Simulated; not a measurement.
Input (B3LYP-D3(BJ)/def2-TZVP):

Input:
```yaml
crystal:
  periodic: [false, false, false]
  atoms:
    - {symbol: Ti, position_ang: [-0.83981579, -0.55268173, -0.72163281]}
    - {symbol: O, position_ang: [0.51033665, -0.19995519, 0.30528624]}
    - {symbol: H, position_ang: [0.34188653, 0.76865710, 0.41774707]}
basis:
  gaussian:
    orbitals: def2-TZVP
hamiltonian:
  xc: b3lyp
  dispersion: d3bj
magnetization: {spin_polarized: true, initial_magnetization: 3}
relax: {f_tol: 0.002, max_steps: 150}
```

End of the output:

```
these checks for a lower state are left out or cut short: starts, cluster_reference, orbital_swaps, neighbouring_geometries, increment
integrals: 0.02 GiB planned
658 factors; their error is unknown
mean field: 0.27 GiB planned
mean field -25178.81882574 eV, -925.3045250294 hartree, gradient 6.5e-6 eV, S^2 3.753543; 0 other end points of the search recorded, 0 dependent functions left out
the calculation of the forces begins
reference -25178.81902337 eV, -925.3045322922 hartree; 17, 14 occupied and 65, 68 virtual orbitals, 658 factors
relax step   6: F+E_penalty+E_count = -25178.87575155 eV  Δ(F+E_penalty+E_count) = -1.249e-3 eV  max|allowed force component| = 1.523e-1 eV/Å  Δτ_max = 0.0255 Å  (68 SCF iters, accepted)
these checks for a lower state are left out or cut short: starts, cluster_reference, orbital_swaps, neighbouring_geometries, increment
integrals: 0.02 GiB planned
658 factors; their error is unknown
mean field: 0.27 GiB planned
mean field evaluation 128: about -25178.8190 eV, gradient 3.0e-5 eV
mean field -25178.81903988 eV, -925.3045328991 hartree, gradient 2.6e-6 eV, S^2 3.753523; 0 other end points of the search recorded, 0 dependent functions left out
the calculation of the forces begins
reference -25178.81923747 eV, -925.3045401605 hartree; 17, 14 occupied and 65, 68 virtual orbitals, 658 factors
relax step   7: F+E_penalty+E_count = -25178.87591252 eV  Δ(F+E_penalty+E_count) = -1.610e-4 eV  max|allowed force component| = 7.522e-2 eV/Å  Δτ_max = 0.0040 Å  (71 SCF iters, accepted)
these checks for a lower state are left out or cut short: starts, cluster_reference, orbital_swaps, neighbouring_geometries, increment
integrals: 0.02 GiB planned
658 factors; their error is unknown
mean field: 0.27 GiB planned
mean field -25178.81916135 eV, -925.3045373631 hartree, gradient 3.5e-6 eV, S^2 3.753535; 0 other end points of the search recorded, 0 dependent functions left out
the calculation of the forces begins
reference -25178.81935898 eV, -925.3045446257 hartree; 17, 14 occupied and 65, 68 virtual orbitals, 658 factors
relax step   8: F+E_penalty+E_count = -25178.87605925 eV  Δ(F+E_penalty+E_count) = -1.467e-4 eV  max|allowed force component| = 3.354e-3 eV/Å  Δτ_max = 0.0019 Å  (59 SCF iters, accepted)
these checks for a lower state are left out or cut short: starts, cluster_reference, orbital_swaps, neighbouring_geometries, increment
integrals: 0.02 GiB planned
658 factors; their error is unknown
mean field: 0.27 GiB planned
mean field -25178.81916351 eV, -925.3045374423 hartree, gradient 6.9e-6 eV, S^2 3.753535; 0 other end points of the search recorded, 0 dependent functions left out
the calculation of the forces begins
reference -25178.81936113 eV, -925.3045447049 hartree; 17, 14 occupied and 65, 68 virtual orbitals, 658 factors
relax step   9: F+E_penalty+E_count = -25178.87605955 eV  Δ(F+E_penalty+E_count) = -3.065e-7 eV  max|allowed force component| = 1.087e-4 eV/Å  Δτ_max = 0.0002 Å  (53 SCF iters, accepted)
integrals: 0.02 GiB planned
658 factors; their error is unknown
mean field: 0.27 GiB planned
mean field evaluation 160: about -25177.3329 eV, gradient 1.7e1 eV
mean field -25178.81916351 eV, -925.3045374423 hartree, gradient 6.9e-6 eV, S^2 3.753535; 5 other end points of the search recorded, 0 dependent functions left out
the calculation of the forces begins
reference -25178.81936113 eV, -925.3045447049 hartree; 17, 14 occupied and 65, 68 virtual orbitals, 658 factors
Total energy: -25178.87625718 eV, -925.3066355961 hartree
Atom 0 at    -0.942278    -0.755958    -0.841500 Å, force    -0.000083    -0.000036    -0.000066 eV/Å
Atom 1 at     0.369913    -0.046983     0.243540 Å, force     0.000109     0.000090     0.000097 eV/Å
Atom 2 at     0.584773     0.818961     0.599361 Å, force    -0.000026    -0.000054    -0.000031 eV/Å
Dipole moment:    -0.316439     0.040610    -0.211393 e Å
```
